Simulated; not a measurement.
Results of a calculation; reference values are marked as such.
Species: neutral livermorium. Configuration: [Rn] 5f14 6d10 7s2 7p2 6f2 (a chosen configuration; the ground configuration is not known).

Level of theory: Dirac Kohn-Sham, PBE, spin-unpolarised, spherical densities, finite nucleus; open shells are shared between the two j in proportion to 2j + 1; Fermi nuclear charge, rms radius 6.12 fm (estimated from 0.836 A^(1/3) + 0.57 fm) (a radial shooting solver on a logarithmic mesh with Libxc functionals).

Energy parts (hartree):
| part | energy |
|---|---|
| total | -52238.4813 |
| kinetic | 77909.7537 |
| electron-nucleus | -147691.0415 |
| Hartree | 18299.3369 |
| exchange-correlation | -756.5303 |

Orbitals (lengths in bohr, moments of r in powers of bohr; r(max) is where P^2 peaks):
1s1/2: occ. 2; eigenvalue (hartree) -7753.789; <r^4> 4.950e-08; r(max) 0.004763; <1/r> 204.4; small-component weight 2.26e-01
2s1/2: occ. 2; eigenvalue (hartree) -1604.488; <r^4> 5.759e-06; r(max) 0.03223; <1/r> 55.60; small-component weight 5.63e-02
2p1/2: occ. 2; eigenvalue (hartree) -1570.416; <r^4> 2.895e-06; r(max) 0.02033; <1/r> 57.02; small-component weight 5.73e-02
2p3/2: occ. 4; eigenvalue (hartree) -1080.971; <r^4> 9.979e-06; r(max) 0.03314; <1/r> 30.00; small-component weight 4.19e-02
3s1/2: occ. 2; eigenvalue (hartree) -434.0562; <r^4> 0.0002101; r(max) 0.09351; <1/r> 19.22; small-component weight 1.98e-02
3p1/2: occ. 2; eigenvalue (hartree) -415.9470; <r^4> 0.0001661; r(max) 0.08446; <1/r> 19.46; small-component weight 2.00e-02
3p3/2: occ. 4; eigenvalue (hartree) -296.8582; <r^4> 0.0004037; r(max) 0.1091; <1/r> 12.29; small-component weight 1.54e-02
3d3/2: occ. 4; eigenvalue (hartree) -267.1124; <r^4> 0.0002407; r(max) 0.08220; <1/r> 12.19; small-component weight 1.53e-02
3d5/2: occ. 6; eigenvalue (hartree) -247.7648; <r^4> 0.0002987; r(max) 0.08808; <1/r> 11.21; small-component weight 1.44e-02
4s1/2: occ. 2; eigenvalue (hartree) -126.7343; <r^4> 0.003929; r(max) 0.2075; <1/r> 8.117; small-component weight 7.80e-03
4p1/2: occ. 2; eigenvalue (hartree) -117.5261; <r^4> 0.003721; r(max) 0.2012; <1/r> 8.097; small-component weight 7.76e-03
4p3/2: occ. 4; eigenvalue (hartree) -83.18993; <r^4> 0.007926; r(max) 0.2460; <1/r> 5.672; small-component weight 5.99e-03
4d3/2: occ. 4; eigenvalue (hartree) -68.59760; <r^4> 0.007400; r(max) 0.2320; <1/r> 5.504; small-component weight 5.75e-03
4d5/2: occ. 6; eigenvalue (hartree) -63.28757; <r^4> 0.008811; r(max) 0.2431; <1/r> 5.154; small-component weight 5.41e-03
4f5/2: occ. 6; eigenvalue (hartree) -44.19484; <r^4> 0.006996; r(max) 0.1977; <1/r> 4.946; small-component weight 5.05e-03
4f7/2: occ. 8; eigenvalue (hartree) -42.61424; <r^4> 0.007584; r(max) 0.2024; <1/r> 4.816; small-component weight 4.90e-03
5s1/2: occ. 2; eigenvalue (hartree) -34.54343; <r^4> 0.05541; r(max) 0.4117; <1/r> 3.751; small-component weight 3.02e-03
5p1/2: occ. 2; eigenvalue (hartree) -30.29734; <r^4> 0.05925; r(max) 0.4135; <1/r> 3.667; small-component weight 2.92e-03
5p3/2: occ. 4; eigenvalue (hartree) -20.21180; <r^4> 0.1238; r(max) 0.4962; <1/r> 2.730; small-component weight 2.19e-03
5d3/2: occ. 4; eigenvalue (hartree) -13.95759; <r^4> 0.1579; r(max) 0.5098; <1/r> 2.532; small-component weight 1.95e-03
5d5/2: occ. 6; eigenvalue (hartree) -12.56894; <r^4> 0.1890; r(max) 0.5322; <1/r> 2.387; small-component weight 1.81e-03
6s1/2: occ. 2; eigenvalue (hartree) -7.30917; <r^4> 0.8751; r(max) 0.8033; <1/r> 1.701; small-component weight 9.58e-04
6p1/2: occ. 2; eigenvalue (hartree) -5.68632; <r^4> 1.108; r(max) 0.8357; <1/r> 1.598; small-component weight 8.63e-04
5f5/2: occ. 6; eigenvalue (hartree) -5.10260; <r^4> 0.3486; r(max) 0.5619; <1/r> 2.045; small-component weight 1.38e-03
5f7/2: occ. 8; eigenvalue (hartree) -4.78917; <r^4> 0.3831; r(max) 0.5736; <1/r> 1.991; small-component weight 1.33e-03
6p3/2: occ. 4; eigenvalue (hartree) -3.38234; <r^4> 2.676; r(max) 1.023; <1/r> 1.198; small-component weight 5.74e-04
6d3/2: occ. 4; eigenvalue (hartree) -1.45213; <r^4> 6.619; r(max) 1.181; <1/r> 0.9646; small-component weight 3.81e-04
6d5/2: occ. 6; eigenvalue (hartree) -1.24467; <r^4> 8.608; r(max) 1.247; <1/r> 0.8991; small-component weight 3.36e-04
7s1/2: occ. 2; eigenvalue (hartree) -1.12801; <r^4> 24.51; r(max) 1.734; <1/r> 0.6818; small-component weight 1.94e-04
7p1/2: occ. 0.666667; eigenvalue (hartree) -0.71914; <r^4> 44.82; r(max) 1.940; <1/r> 0.5864; small-component weight 1.44e-04
7p3/2: occ. 1.33333; eigenvalue (hartree) -0.42237; <r^4> 132.4; r(max) 2.517; <1/r> 0.4340; small-component weight 8.22e-05
7d3/2: occ. 0; eigenvalue (hartree) -0.11450; <r^4> 1321; r(max) 3.905; <1/r> 0.2554; small-component weight 2.70e-05
7d5/2: occ. 0; eigenvalue (hartree) -0.10351; <r^4> 1744; r(max) 4.191; <1/r> 0.2371; small-component weight 2.34e-05
6f5/2: occ. 0.857143; eigenvalue (hartree) -0.02060; <r^4> 21270; r(max) 8.808; <1/r> 0.1318; small-component weight 5.57e-06
6f7/2: occ. 1.14286; eigenvalue (hartree) -0.02028; <r^4> 22080; r(max) 8.920; <1/r> 0.1286; small-component weight 5.09e-06

The highest occupied level is 6f7/2 at -0.552 eV. The configuration is held as typed, so some empty levels lie below it. The electron density at the nucleus is 5.052e+07 e/bohr^3. Summed over all electrons, <r^2> = 295.4 bohr^2, which gives a Langevin (diamagnetic) susceptibility term of -234 x 10^-6 cm^3/mol.

The calculation behind this needed 0.3 s of wall time on one thread (processor not recorded).
